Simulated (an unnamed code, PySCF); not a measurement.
Energy difference R1 → P1, each structure at its B3LYP-D3(BJ)/def2-TZVP stationary point, reached from a drawn start; harmonic modes at that level show minima.
R1, F4H2OSi (SMILES F[Si](F)(F)F.O) (charge 0, multiplicity 1):
```xyz
8

Si    -0.5332     0.4387    -0.8780
F      0.4261     1.5040    -0.2334
F      0.2484    -0.6962    -1.6201
F     -1.3760     1.2043    -1.9680
F     -1.5671    -0.1271     0.1620
O      0.9444    -0.8779     1.1395
H      1.5168    -0.2419     1.5822
H      0.3406    -1.2038     1.8157
```
P1, F4H2OSi (SMILES F.O[Si](F)(F)F) (charge 0, multiplicity 1):
```xyz
8

Si     0.7619     0.7844     0.0236
F      1.7673     0.8385     1.2316
F      1.4585     0.1311    -1.2174
F      0.3470     2.2629    -0.3154
O     -0.5332    -0.1305     0.3702
H     -1.1089     0.0962     1.1072
F     -1.5520    -2.3767    -0.7669
H     -1.1407    -1.6060    -0.4331
```

| level | reaction energy (kcal/mol) | minus CCSD(T)/aug-cc-pV(T+d)Z |
|---|---|---|
| HF/aug-cc-pV(T+d)Z | 7.12 | 0.52 |
| HF/aug-cc-pV(Q+d)Z | 7.45 | 0.84 |
| SVWN5/def2-TZVPPD | 4.86 | -1.74 |
| PBE/def2-TZVPPD | 5.16 | -1.45 |
| PBE-D3(BJ)/def2-TZVPPD | 5.26 | -1.35 |
| PBE-D4/def2-TZVPPD | 5.38 | -1.22 |
| BLYP/def2-TZVPPD | 5.33 | -1.27 |
| BLYP-D4/def2-TZVPPD | 5.86 | -0.74 |
| revPBE/def2-TZVPPD | 4.82 | -1.78 |
| revPBE-D3(BJ)/def2-TZVPPD | 5.06 | -1.54 |
| revPBE-D4/def2-TZVPPD | 5.47 | -1.14 |
| r2SCAN/def2-TZVPPD | 7.25 | 0.64 |
| r2SCAN-D3(BJ)/def2-TZVPPD | 7.27 | 0.67 |
| r2SCAN-D4/def2-TZVPPD | 7.29 | 0.68 |
| B97M-V/def2-TZVPPD | 7.93 | 1.33 |
| B3LYP/def2-TZVPPD | 5.66 | -0.95 |
| B3LYP-D3(BJ)/def2-TZVPPD | 5.84 | -0.76 |
| B3LYP-D4/def2-TZVPPD | 6.04 | -0.56 |
| PBE0/def2-TZVPPD | 5.40 | -1.21 |
| PBE0-D4/def2-TZVPPD | 5.58 | -1.02 |
| BHLYP/def2-TZVPPD | 6.34 | -0.27 |
| BHLYP-D3(BJ)/def2-TZVPPD | 6.47 | -0.14 |
| BHLYP-D4/def2-TZVPPD | 6.61 | 0.00 |
| M06-2X/def2-TZVPPD | 7.30 | 0.70 |
| CAM-B3LYP/def2-TZVPPD | 5.89 | -0.71 |
| CAM-B3LYP-D3(BJ)/def2-TZVPPD | 5.98 | -0.63 |
| CAM-B3LYP-D4/def2-TZVPPD | 6.08 | -0.53 |
| wB97M-V/def2-TZVPPD | 6.86 | 0.25 |
| B2PLYP-D3(BJ)/def2-TZVPPD | 6.16 | -0.44 |
| B2PLYP-D4/def2-TZVPPD | 6.24 | -0.37 |
| MP2/aug-cc-pV(D+d)Z | 6.45 | -0.16 |
| MP2/aug-cc-pV(T+d)Z | 6.10 | -0.51 |
| MP2/aug-cc-pV(Q+d)Z | 6.29 | -0.32 |
| SCS-MP2/aug-cc-pV(D+d)Z | 6.94 | 0.33 |
| SCS-MP2/aug-cc-pV(T+d)Z | 6.54 | -0.07 |
| SCS-MP2/aug-cc-pV(Q+d)Z | 6.69 | 0.08 |
| CCSD/aug-cc-pV(D+d)Z | 7.17 | 0.57 |
| CCSD/aug-cc-pV(T+d)Z | 6.75 | 0.14 |
| CCSD(T)/aug-cc-pV(D+d)Z | 7.09 | 0.49 |
| CCSD(T)/aug-cc-pV(T+d)Z | 6.61 | 0.00 |

 The comparison column counts from a level with limits of its own.

P less R. No zero-point or thermal terms. One arrangement of each flexible species, with no search for the lowest. No counterpoise correction.

Frozen-core correlation throughout.

Run with the unnamed code (Gaussian basis) for Hartree–Fock, density functionals and correlated methods; PySCF for M06-2X and the D3/D4 terms. No computed number here is a measurement.

The unnamed code is a program for electronic structure.
